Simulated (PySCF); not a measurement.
(Cl2In-mu-OMe)2, C₂H₆Cl₄In₂O₂.
Z-matrix (Å and degrees, PBE0-D3(BJ)/def2-SVP geometry), rows numbered from 1:
```
In
Cl  1  2.3302
Cl  1  2.3217  2  120.74
O   1  2.1268  2  111.21  3  -139.21
C   4  1.4157  1  126.88  2    44.48
In  4  2.1241  1  101.10  2  -105.18
Cl  6  2.3304  4  109.65  1   102.03
Cl  6  2.3202  4  110.83  1  -112.75
O   6  2.1242  4   78.97  1    -2.09
C   9  1.4181  1  123.31  2   -34.30
H   5  1.1009  4  110.12  1    48.75
H   5  1.1019  4  109.79  1   167.04
H   5  1.1027  4  111.55  1   -72.30
H  10  1.1013  9  109.80  1  -179.27
H  10  1.1009  9  109.75  1   -60.94
H  10  1.1024  9  111.67  1    60.17
```

The calculation used TDDFT PBE0/def2-SVPD, vertical, gas phase, core orbitals frozen in the response, def2 core potentials past Kr (PySCF 2.14.0, density-fitted response routines). Spin–orbit coupling is left out.

Frontier orbitals with the atoms that hold most of them (Löwdin shares over 4%, at most four atoms; ? is withheld):

| orbital | ε (eV) | atoms |
| --- | --- | --- |
| HOMO-3 | -9.29 | Cl3 63%, Cl8 12%, O4 6%, In1 5% |
| HOMO-2 | -9.27 | Cl3 27%, Cl2 26%, Cl7 15%, Cl8 12% |
| HOMO-1 | -9.22 | O4 27%, O9 26%, Cl3 8%, Cl2 7% |
| HOMO | -9.19 | Cl2 46%, Cl3 40%, O4 4% |
| LUMO | -2.79 | ? |
| LUMO+1 | -1.92 | In1 17%, In6 16%, Cl3 12%, Cl2 11% |
| LUMO+2 | -0.89 | In6 20%, In1 18%, O9 8%, O4 8% |

(1) Give the leading atoms of the LUMO.

(2) The HOMO–LUMO gap is 6.40 eV. Where does the response calculation put the lowest singlet, and from which orbitals?

## Answers

(1) In6 (bonded to 2 Cl and 2 O) 19%; In1 (bonded to 2 Cl and 2 O) 16%; Cl8 (bonded to In) 13%; Cl7 (bonded to In) 11%. By element: indium 34%, chlorine 24% or more.

(2) S1 is at 5.21 eV (f = 0.0046), 1.19 eV below the gap, made of HOMO-1→LUMO (74%), HOMO→LUMO (21%). 

Next come S2 at 5.27 eV (f 0.0060), HOMO→LUMO (64%), HOMO-1→LUMO (21%), HOMO→LUMO+1 (9%); S3 at 5.29 eV (f 0.0002), HOMO-3→LUMO (76%), HOMO-5→LUMO (10%); S4 at 5.32 eV (f 0.0071), HOMO-4→LUMO (68%), HOMO-5→LUMO (19%); S5 at 5.35 eV (f 0.0012), HOMO-5→LUMO (54%), HOMO-4→LUMO (15%), HOMO-3→LUMO (10%).

Orbitals of the list HOMO-3 to LUMO+2 that lie within 0.01 eV of each other are written together with a slash and their weights summed (≥ marks a lower bound); for degenerate orbitals outside that list single weights are arbitrary.

Löwdin shares depend on the basis, the more so with diffuse functions.

One conformer stands for the species.

Timing: the TDDFT PBE0/def2-SVPD run behind this (16 atoms in its input) took 15 min of wall time on one thread of Arm Neoverse V1, with a peak memory of 1.6 GiB. The host was shared with other jobs.
